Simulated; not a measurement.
Level of theory: PBE-D3(BJ)/def2-SVP run with an electronic-structure code. No frequencies were computed at this level.

Input:
```yaml
crystal:
  periodic: [false, false, false]
  atoms:
    - { symbol: Si, position_ang: [1.213792, -0.145353, 0.746128] }
    - { symbol: Si, position_ang: [-0.994451, 2.032319, 0.750167] }
    - { symbol: Si, position_ang: [-3.1735, -0.131877, 0.723092] }
    - { symbol: Si, position_ang: [-0.994153, -2.306584, 0.69109] }
    - { symbol: Si, position_ang: [1.178854, -0.096603, -2.342036] }
    - { symbol: Si, position_ang: [-0.995185, 2.081788, -2.322237] }
    - { symbol: Si, position_ang: [-3.174123, -0.090471, -2.353805] }
    - { symbol: Si, position_ang: [-1.001912, -2.267848, -2.383326] }
    - { symbol: O, position_ang: [0.331905, 1.175215, 1.081421] }
    - { symbol: O, position_ang: [0.3474, -1.483906, 1.04812] }
    - { symbol: O, position_ang: [1.680314, -0.12162, -0.808224] }
    - { symbol: O, position_ang: [-2.335712, 1.199248, 1.090233] }
    - { symbol: O, position_ang: [-0.997223, 2.554887, -0.777971] }
    - { symbol: O, position_ang: [-2.323681, -1.464845, 1.053887] }
    - { symbol: O, position_ang: [-3.665985, -0.1113, -0.815329] }
    - { symbol: O, position_ang: [-1.00357, -2.781609, -0.85227] }
    - { symbol: O, position_ang: [0.340256, 1.243503, -2.671979] }
    - { symbol: O, position_ang: [0.3334, -1.421495, -2.712887] }
    - { symbol: O, position_ang: [-2.329397, 1.246151, -2.684521] }
    - { symbol: O, position_ang: [-2.335596, -1.421303, -2.721477] }
    - { symbol: H, position_ang: [-0.980847, 3.196336, 1.603876] }
    - { symbol: H, position_ang: [-4.352064, -0.147312, 1.555221] }
    - { symbol: H, position_ang: [-0.998409, -3.495018, 1.510002] }
    - { symbol: H, position_ang: [2.35622, -0.086253, -3.176655] }
    - { symbol: H, position_ang: [-0.992609, 3.269271, -3.141744] }
    - { symbol: H, position_ang: [-4.352733, -0.076185, -3.185863] }
    - { symbol: H, position_ang: [-1.002313, -3.432808, -3.234503] }
    - { symbol: C, position_ang: [2.748918, -0.138623, 1.856751] }
    - { symbol: C, position_ang: [3.574153, 1.133059, 1.655033] }
    - { symbol: C, position_ang: [2.368885, -0.290573, 3.330278] }
    - { symbol: H, position_ang: [3.381396, -0.990065, 1.588141] }
    - { symbol: H, position_ang: [4.465622, 1.112507, 2.28035] }
    - { symbol: H, position_ang: [2.984853, 2.00692, 1.920343] }
    - { symbol: H, position_ang: [3.878172, 1.228267, 0.61639] }
    - { symbol: H, position_ang: [1.74885, 0.544809, 3.644955] }
    - { symbol: H, position_ang: [1.809549, -1.208857, 3.485305] }
    - { symbol: H, position_ang: [3.261427, -0.314169, 3.953944] }
basis:
  gaussian: { orbitals: def2-svp }
hamiltonian:
  xc: pbe
  dispersion: d3bj
relax:
  max_steps: 150
  f_tol: 0.02
scf:
  lower_state_search: "off"
```

Output:

```
Functional definition: PBE
these checks for a lower state are left out or cut short: stability, starts, cluster_reference, orbital_swaps, neighbouring_geometries, increment
4570 factors; their error is unknown
mean field evaluation 1: about -90790.2952 eV, gradient 1.9e2 eV
mean field evaluation 2: about -90659.9254 eV, gradient 3.2e2 eV
mean field evaluation 4: about -90851.2404 eV, gradient 1.1e1 eV
mean field evaluation 8: about -90851.5291 eV, gradient 3.2e-1 eV
mean field evaluation 16: about -90851.2221 eV, gradient 1.4e-3 eV
mean field -90851.22214823 eV, -3338.7208327773 hartree, gradient 7.3e-6 eV, S^2 0.000000; 0 other end points of the search recorded, 0 dependent functions left out
reference -90851.22221813 eV, -3338.7208353460 hartree; 120, 120 occupied and 304, 304 virtual orbitals, 4570 factors
relax step   1: F+E_penalty+E_count = -90853.03165019 eV  Δ(F+E_penalty+E_count) = +0.000e0 eV  max|allowed force component| = 2.346e0 eV/Å  Δτ_max = 0.0000 Å  (22 SCF iters, accepted)
these checks for a lower state are left out or cut short: stability, starts, cluster_reference, orbital_swaps, neighbouring_geometries, increment
4570 factors; their error is unknown
mean field evaluation 32: about -90852.2816 eV, gradient 1.8e-6 eV
mean field -90852.28162005 eV, -3338.7597676484 hartree, gradient 1.8e-6 eV, S^2 0.000000; 0 other end points of the search recorded, 0 dependent functions left out
reference -90852.28169075 eV, -3338.7597702468 hartree; 120, 120 occupied and 304, 304 virtual orbitals, 4570 factors
relax step   2: F+E_penalty+E_count = -90854.04604268 eV  Δ(F+E_penalty+E_count) = -1.014e0 eV  max|allowed force component| = 1.229e0 eV/Å  Δτ_max = 0.0803 Å  (20 SCF iters, accepted)
these checks for a lower state are left out or cut short: stability, starts, cluster_reference, orbital_swaps, neighbouring_geometries, increment
4570 factors; their error is unknown
mean field -90852.63418948 eV, -3338.7727243363 hartree, gradient 1.7e-6 eV, S^2 0.000000; 0 other end points of the search recorded, 0 dependent functions left out
reference -90852.63426067 eV, -3338.7727269521 hartree; 120, 120 occupied and 304, 304 virtual orbitals, 4570 factors
relax step   3: F+E_penalty+E_count = -90854.35324692 eV  Δ(F+E_penalty+E_count) = -3.072e-1 eV  max|allowed force component| = 1.591e-1 eV/Å  Δτ_max = 0.0667 Å  (20 SCF iters, accepted)
these checks for a lower state are left out or cut short: stability, starts, cluster_reference, orbital_swaps, neighbouring_geometries, increment
4570 factors; their error is unknown
mean field -90852.63828650 eV, -3338.7728748987 hartree, gradient 1.7e-6 eV, S^2 0.000000; 0 other end points of the search recorded, 0 dependent functions left out
reference -90852.63835767 eV, -3338.7728775145 hartree; 120, 120 occupied and 304, 304 virtual orbitals, 4570 factors
relax step   4: F+E_penalty+E_count = -90854.35619062 eV  Δ(F+E_penalty+E_count) = -2.944e-3 eV  max|allowed force component| = 7.753e-2 eV/Å  Δτ_max = 0.0203 Å  (21 SCF iters, accepted)
these checks for a lower state are left out or cut short: stability, starts, cluster_reference, orbital_swaps, neighbouring_geometries, increment
4570 factors; their error is unknown
mean field -90852.63906427 eV, -3338.7729034813 hartree, gradient 1.7e-6 eV, S^2 0.000000; 0 other end points of the search recorded, 0 dependent functions left out
reference -90852.63913542 eV, -3338.7729060962 hartree; 120, 120 occupied and 304, 304 virtual orbitals, 4570 factors
relax step   5: F+E_penalty+E_count = -90854.35724765 eV  Δ(F+E_penalty+E_count) = -1.057e-3 eV  max|allowed force component| = 1.408e-2 eV/Å  Δτ_max = 0.0159 Å  (21 SCF iters, accepted)
Total energy: -90854.35731880 eV, -3338.8360481708 hartree
Atom 0 at     1.269503    -0.146923     0.795066 Å, force    -0.011241     0.009406    -0.000713 eV/Å
Atom 1 at    -1.011131     2.110702     0.813640 Å, force     0.003266    -0.005631    -0.000120 eV/Å
Atom 2 at    -3.262057    -0.140209     0.773180 Å, force     0.000165     0.003473     0.000733 eV/Å
Atom 3 at    -1.001470    -2.395545     0.741286 Å, force     0.000905    -0.001074    -0.002839 eV/Å
Atom 4 at     1.259079    -0.087886    -2.398314 Å, force    -0.000076     0.000107    -0.001258 eV/Å
Atom 5 at    -0.999379     2.165807    -2.371838 Å, force     0.000287     0.001754     0.001847 eV/Å
Atom 6 at    -3.253271    -0.092433    -2.416869 Å, force    -0.001957    -0.000143    -0.000587 eV/Å
Atom 7 at    -0.998275    -2.345307    -2.445915 Å, force    -0.001766    -0.000537     0.001283 eV/Å
Atom 8 at     0.335701     1.197024     1.120140 Å, force     0.000217     0.002283     0.002669 eV/Å
Atom 9 at     0.363356    -1.517734     1.078431 Å, force     0.000796    -0.005540     0.000723 eV/Å
Atom 10 at     1.726950    -0.115435    -0.808362 Å, force     0.001633     0.000757    -0.003422 eV/Å
Atom 11 at    -2.380946     1.222691     1.124012 Å, force    -0.001944     0.000057    -0.002166 eV/Å
Atom 12 at    -1.011022     2.608448    -0.771634 Å, force    -0.000997     0.000170    -0.001039 eV/Å
Atom 13 at    -2.355722    -1.496214     1.082466 Å, force     0.000991    -0.000378     0.001398 eV/Å
Atom 14 at    -3.719138    -0.120003    -0.823418 Å, force    -0.000495    -0.001632     0.000038 eV/Å
Atom 15 at    -1.009529    -2.837689    -0.860300 Å, force    -0.001585     0.000559    -0.000237 eV/Å
Atom 16 at     0.363000     1.277156    -2.704125 Å, force     0.000538    -0.000821     0.001106 eV/Å
Atom 17 at     0.359672    -1.439857    -2.749170 Å, force     0.000957     0.000671     0.000312 eV/Å
Atom 18 at    -2.354752     1.270797    -2.718628 Å, force     0.000301     0.000036    -0.001052 eV/Å
Atom 19 at    -2.357819    -1.446470    -2.766101 Å, force     0.001093    -0.000413    -0.000356 eV/Å
Atom 20 at    -1.003464     3.303292     1.690974 Å, force    -0.001017     0.002479     0.001511 eV/Å
Atom 21 at    -4.473900    -0.163332     1.622659 Å, force    -0.000152    -0.000936    -0.000608 eV/Å
Atom 22 at    -1.011809    -3.617452     1.577340 Å, force    -0.000554    -0.000651     0.000173 eV/Å
Atom 23 at     2.464019    -0.074829    -3.258660 Å, force    -0.000189     0.000016     0.000086 eV/Å
Atom 24 at    -0.997818     3.385269    -3.210691 Å, force    -0.000439    -0.000388     0.000333 eV/Å
Atom 25 at    -4.460019    -0.076506    -3.273669 Å, force     0.000930     0.000171     0.000455 eV/Å
Atom 26 at    -0.991020    -3.538101    -3.322201 Å, force     0.000699     0.000399    -0.000268 eV/Å
Atom 27 at     2.777237    -0.131895     1.893188 Å, force    -0.008345     0.008337     0.000646 eV/Å
Atom 28 at     3.623996     1.125749     1.634911 Å, force     0.000389    -0.003566    -0.004906 eV/Å
Atom 29 at     2.379788    -0.280906     3.371190 Å, force    -0.002208    -0.002319    -0.002537 eV/Å
Atom 30 at     3.364060    -1.027635     1.587529 Å, force     0.014081    -0.009938     0.003992 eV/Å
Atom 31 at     4.544531     1.118417     2.255485 Å, force     0.004075    -0.000984     0.001885 eV/Å
Atom 32 at     3.057457     2.045350     1.889998 Å, force    -0.002252     0.000647     0.001101 eV/Å
Atom 33 at     3.930668     1.204759     0.572537 Å, force     0.000253    -0.001566     0.000303 eV/Å
Atom 34 at     1.755830     0.574663     3.703934 Å, force     0.000143     0.003723    -0.001118 eV/Å
Atom 35 at     1.799600    -1.208315     3.549582 Å, force    -0.000091     0.000890    -0.000226 eV/Å
Atom 36 at     3.278600    -0.309846     4.022248 Å, force     0.003588     0.000582     0.002859 eV/Å
Dipole moment:     0.196697    -0.005761     0.137299 e Å
Checks for a lower state left out: stability, starts, cluster_reference, orbital_swaps, neighbouring_geometries, increment
```

Cost: roughly 4 core-minutes.
